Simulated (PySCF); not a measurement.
Calculated NMR data

Calculated, not measured (PySCF 2.14.0 with density-fitted response routines): coordinates at the GFN2-xTB level, J couplings at B3LYP/pcJ-1, NMR shieldings at PBE0/pcSseg-1/GIAO. Fast rotation and ring inversion assumed for equivalent nuclei, gas phase, non-relativistic Hamiltonian, one computed conformer.

Shifts are taken against calculated references (same method and geometry level): $^{1}$H (31.72 ppm), $^{13}$C (186.93 ppm) vs TMS. Multiplet labels drop J under 1 Hz and among equivalent protons, and merge close values. Unscaled 3J(H,H) run several per cent high. Splittings of carbon signals by F and P are missing where no couplings were computed. Where no couplings were computed, multiplicities follow the n + 1 count of equivalent neighbours, and m marks all less simple cases (inequivalent or close neighbours, rings, F or P nearby). Shifts are as computed. Against solution values, carbons near 30 ppm lie about +3 ppm off and those near 130 ppm about +5 ppm. Of 1211 compounds with measured shifts, 218 miss one by over three times the rms of a fit or turn the order of signals round; such compounds aren't used in these exercises.

Compound 1 (C$_{9}$H$_{8}$F$_{2}$O). $^{1}$H NMR (400 MHz, computed): δ 8.02 (d, 1H), 7.68 (m, 1H), 7.65 (m, 1H), 7.62 (m, 1H), 7.45 (m, 1H), 6.24 (m, 1H), 6.22 (m, 1H), 5.82 (m, 1H). $^{13}$C{$^{1}$H} NMR (computed): δ 158.1 (C), 138.4 (CH), 136.7 (C), 135.2 (CH), 132.8 (CH), 131.5 (CH), 131.4 (CH), 125.9 (CH), 123.6 (CH2). Structure: `C=Cc1ccccc1OC(F)F`.

Compound 2 (C$_{2}$H$_{2}$N$_{2}$O). $^{1}$H NMR (400 MHz, computed): δ 8.38 (s, 2H). $^{13}$C{$^{1}$H} NMR (computed): δ 158.8 (CH). Structure: `N1=COC=N1`.

Compound 3 (C$_{7}$H$_{5}$FO$_{2}$). $^{1}$H NMR (400 MHz, computed): δ 6.74 (m, 1H), 6.22 (m, 1H), 6.05 (m, 1H), 5.98 (s, 1H), 5.88 (m, 1H). $^{13}$C{$^{1}$H} NMR (computed): δ 173.7 (C), 161.9 (C), 158.5 (C), 141.8 (CH), 129.7 (CH2), 116.1 (CH), 82.6 (CH). Structure: SMILES C=Cc1cc(F)oc(=O)c1.

Wall time of the runs: B3LYP/pcJ-1 indirect spin-spin coupling (7 atoms), 14 s; PBE0/pcSseg-1 NMR shielding (3 runs, 7 to 20 atoms), 5.3 to 47 s each. They ran on one thread of Arm Neoverse V2 (where recorded). The times give a sense of scale, and aren't a controlled comparison. Some hosts were shared with other jobs.
